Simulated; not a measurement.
Isolated molecules relaxed with PBE0-D4/def2-TZVP; ΔE leaves out vibrations. CCSD(T)/CBS is the MP2 limit (def2-TZVPP, def2-QZVPP) plus CCSD(T) − MP2 in def2-TZVPP, frozen cores. This one scheme is used for every species. Functionals use def2-TZVPP. B3LYP here is the variant with VWN-RPA as its local correlation; programs differ in this. HSE06 is defined as in plane-wave codes. Elements past krypton have def2 core potentials. For Sb outer-core shells are correlated without core-valence functions, which leaves a few kJ/mol of doubt a bond. One conformer a species, not always the lowest.

Consider the formal exchange of groups at the Sb–B bond: `C[B](F)[SbH][Cl]` + SiH₄ → `[SiH3][SbH][Cl]` + `CBF`.

`C[B](F)[SbH][Cl]`:

Cartesian coordinates in Å:
```
C 1.001 0.626 -0.487
B -0.276 0.680 0.387
F -0.859 1.833 0.687
Sb -1.290 -1.150 1.311
Cl -0.032 -2.724 0.063
H 1.821 0.181 0.088
H 1.310 1.608 -0.853
H 0.851 -0.054 -1.331
H -2.526 -1.001 0.134
```

SiH₄:

Z-matrix (Å, degrees):
```
Si
H 1 1.485
H 1 1.485 2 109.5
H 1 1.485 2 109.5 3 -120.0
H 1 1.485 2 109.5 3 120.0
```

`[SiH3][SbH][Cl]`:

Z-matrix (Å, degrees):
```
Si
Sb 1 2.585
H 1 1.483 2 110.4
H 1 1.485 2 108.3 3 120.7
H 1 1.489 2 108.7 3 -120.8
Cl 2 2.368 1 92.7 3 -48.1
H 2 1.714 1 90.0 3 46.3
```

`CBF`:

Z-matrix (Å, degrees):
```
C
B 1 1.553
H 1 1.096 2 109.6
H 1 1.091 2 114.0 3 122.5
H 1 1.096 2 109.7 3 -114.9
F 2 1.327 1 120.6 3 -122.2
H 2 1.202 1 123.5 3 57.8
```

```csv
level,ΔE (kJ/mol),difference from CCSD(T)/CBS
LDA (SPW92),-24.6,2.5
PBE-D4,-28.2,-1.1
revPBE-D4,-25.8,1.3
BLYP-D4,-25.9,1.2
r2SCAN-D4,-26.8,0.3
B97M-V,-26.6,0.5
PBE0-D4,-29.8,-2.7
B3LYP-D4,-27.9,-0.8
r2SCANh-D4,-27.7,-0.6
r2SCAN0-D4,-28.9,-1.8
HSE06-D4,-30.2,-3.1
BHLYP-D4,-30.5,-3.4
CAM-B3LYP-D4,-26.0,1.1
ωB97X-V,-25.7,1.4
ωB97M-V,-25.6,1.5
B2PLYP,-28.2,-1.1
PBE-QIDH,-29.0,-1.9
PBE,-30.1,-3.0
revPBE,-31.8,-4.7
BLYP,-30.0,-2.9
r2SCAN,-27.5,-0.4
r2SCANh,-28.4,-1.3
HSE06,-31.7,-4.6
BHLYP,-31.4,-4.3
CAM-B3LYP,-27.7,-0.6
LC-ωPBE,-28.4,-1.3
RPA@PBE/def2-TZVPP,-20.3,6.8
HF/def2-SVP,-31.0,-3.9
MP2/def2-SVP,-23.4,3.7
CCSD/def2-SVP,-24.0,3.1
CCSD(T)/def2-SVP,-22.4,4.7
HF/def2-TZVPP,-32.9,-5.8
MP2/def2-TZVPP,-24.1,3.0
SCS-MP2/def2-TZVPP,-24.5,2.6
CCSD/def2-TZVPP,-24.8,2.3
CCSD(T)/def2-TZVPP,-23.3,3.8
HF/def2-QZVPP,-33.8,-6.7
MP2/def2-QZVPP,-26.6,0.5
HF/CBS(def2),-33.9,-6.8
CCSD/CBS(def2),-28.7,-1.6
CCSD(T)/CBS,-27.1,0
```

What do rigid-rotor, harmonic-oscillator terms from PBE0-D4/def2-TZVP frequencies (298.15 K, 1 bar) make of the CCSD(T)/CBS value? (Estimate.)

Computed: ΔZPE = +4.7 kJ/mol, ΔH = -23.9 kJ/mol, ΔS = 24 J/(mol·K), ΔG = -30.9 kJ/mol. Modes under 50 cm⁻¹ make the entropy rough.

Largest T1 diagnostic among the species: 0.013.

In def2-TZVPP, CCSD(T) changes the Hartree–Fock value by +9.7 kJ/mol (the triples alone add +1.5 kJ/mol) and MP2 changes it by +8.8 kJ/mol. Leaving LDA and LC-ωPBE aside and taking each functional with its dispersion term where it has one, the values spread over 4.9 kJ/mol, from BHLYP-D4 to ωB97M-V. LDA lies +5.5 kJ/mol from PBE without D4.

CCSD(T)/CBS has its own doubt, a few kJ/mol and more with outer-core shells, so smaller differences from it don't rank the levels.

Wall-clock times of runs on species here (5 to 9 atoms): revPBE-D4/def2-TZVPP single point (4 runs), 0.7 to 1.5 s each on 2 to 4 threads; PBE0-D4/def2-TZVPP single point (4 runs), 0.45 to 2.3 s each on 2 to 4 threads; r2SCAN0-D4/def2-TZVPP single point (4 runs), 1.1 to 3.4 s each on 2 to 4 threads; LC-wPBE/def2-TZVPP single point (3 runs), 0.95 to 2.1 s each on 2 to 4 threads; MP2/def2-QZVPP single point (2 runs), 4.2 to 15 s each on 4 threads; PBE0-D4/def2-TZVP vibrational analysis (4 runs), 9 s to 2 min each on 2 to 4 threads. They ran on AMD EPYC 7R13 or AMD EPYC 9R45 (where recorded). Some hosts were shared with other jobs. The program was a development build.
